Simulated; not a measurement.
## Ligand exchange: KF + CH8OSi2 → KOH + CH7FSi2

Species: KF, singlet; CH8OSi2 `C[SiH2][SiH2]O`, singlet; KOH `[OH][K]`, singlet; CH7FSi2 `C[SiH2][SiH2]F`, singlet. The partners trade F for OH: K–F and Si–OH bonds give way to K–OH and Si–F.

Shapes, held fixed at every level: PBE0-D4/def2-TZVP. Flexible molecules stand in one conformer, not always the lowest. Programs: an electronic-structure code. Electronic energies: no zero-point or thermal term.

```csv
level,kind,ΔE (kJ/mol),less CCSD(T)/def2-TZVPP,core time (sum over the molecules)
r2SCAN-D4/def2-TZVPP,meta-GGA,+32.9,+4.9,39 s
B3LYP-D4/def2-TZVPP,global hybrid,+33.3,+5.3,37 s
PBE0-D4/def2-TZVPP,global hybrid,+36.2,+8.2,23 s
wB97M-V/def2-TZVPP,range-separated hybrid,+30.8,+2.8,92 s
B2PLYP/def2-TZVPP,double hybrid,+29.2,+1.2,41 s
CCSD/def2-TZVPP,coupled cluster or CI,+28.0,0.0,–
CCSD(T)/def2-TZVPP,coupled cluster or CI,+28.0,0.0,13 min
```

The highest level, CCSD(T)/def2-TZVPP, gives ΔE = +28.0 kJ/mol; the levels span +28.0 to +36.2. The column of differences is taken from that level and isn't an error. No measured value is set beside it here. Outer-core shells of K are correlated in most correlated rows, in sets that cover them unevenly. Core time is wall time times threads, on shared x86 and Arm servers, and rough.

Time and hardware: 27 timed runs behind this (inputs of 2 to 12 atoms) took 0.4 s to 1.8 min of wall time each (median 3.4 s), on 2 to 4 threads of AMD EPYC 7B13 or Arm Neoverse V2 (where recorded). Some hosts were shared, so the times are rough. The program was a development build.
